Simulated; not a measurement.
Species: C$_{3}$H$_{5}$O, SMILES `C[CH+]C=O` with one electron added (charge 0, multiplicity 2), formula C3H5O.

Q: How many basis functions does frozen-core CCSD(T)/cc-pVTZ // B3LYP-D3(BJ)/def2-TZVP use, how many core orbitals are frozen, and how many electrons are correlated?

A: 190 basis functions and 4 frozen orbitals, which leaves 23 correlated electrons. Core time is of the order of minutes.
